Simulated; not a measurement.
Reactions of `N[SiH](Cl)O[SiH3]`.

Isolated molecules relaxed with PBE0-D4/def2-TZVP; ΔE leaves out vibrations. CCSD(T)/CBS adds triple-zeta CCSD(T) − MP2 to the extrapolated MP2 energy (def2 sets, frozen cores). This one scheme is used for every species, atoms too. Double bonds are as drawn, so ΔE can hold a change between cis and trans. DFT in def2-TZVPP. No spin–orbit coupling; open shells (•) take unrestricted orbitals. Spin–orbit coupling would lower the free atoms: a little for Cl, O, Si. Bonds to Br are less sure, by a few kJ/mol each and by 10 to 20 or more in all where they break to atoms, as the def2 sets lack core-valence functions. Scalar relativity is left out up to krypton. One conformer a species, not always the lowest.

| reaction | ωB97X-V (kJ/mol) | CCSD(T)/CBS(def2) (kJ/mol) |
| --- | --- | --- |
| `N[SiH](Cl)O[SiH3]` + HCl → `[SiH3]O[SiH](Cl)Cl` + NH₃ | -35 | -35 |
| `N[SiH](Cl)O[SiH3]` + `CCO[SiH2]N` → `N[SiH2]O[SiH](N)Cl` + `CCO[SiH3]` | -2 | -1 |
| `N[SiH](Cl)O[SiH3]` + `C/N=C/S` → `[SiH3]/N=C\S` + `CO[SiH](N)Cl` | 97 | 101 |
| `N[SiH](Cl)O[SiH3]` + `C[SiH](N)[AlH2]` → `N[SiH]([AlH2])[SiH3]` + `CO[SiH](N)Cl` | 192 | 201 |
| `N[SiH](Cl)O[SiH3]` → Cl• + 6 H• + N• + O• + 2 Si• | 3862 | 3852 |
| `N[SiH](Cl)O[SiH3]` → `O[SiH2]N[SiH2]Cl` | 53 | 52 |
| `N[SiH](Cl)O[SiH3]` → `N[SiH](O)Cl` + `[SiH2]` | 347 | 339 |
| `N[SiH](Cl)O[SiH3]` + `C=N[SiH2]Br` → `C=N[SiH](N)Cl` + `[SiH3]O[SiH2]Br` | -1 | -1 |
| `N[SiH](Cl)O[SiH3]` + `CO[SiH](O)C=O` → `O=C[SiH](Cl)O[SiH3]` + `CO[SiH](N)O` | 3 | 3 |
| `N[SiH](Cl)O[SiH3]` + `[OH][Al]([OH])[SiH3]` → `N[SiH]([SiH3])O[SiH3]` + `[OH][Al]([OH])[Cl]` | -30 | -30 |

Largest T1 diagnostic: 0.015, for `[SiH3]/N=C\S`.

Wall-clock times of runs on species here (2 to 14 atoms): PBE0-D4/def2-TZVPP single point (24 runs), 0.2 to 5.5 s each on 2 to 4 threads, plus one NVIDIA H100 GPU for 3 of the runs; PBE0-D4/def2-TZVP vibrational analysis (17 runs), 0.9 s to 3.4 min each on 2 to 4 threads, plus one NVIDIA H100 GPU for 2 of the runs. They ran on various AMD EPYC, Arm Neoverse and Intel Xeon processors (where recorded). Some hosts and some GPUs were shared with other jobs. The program was a development build.
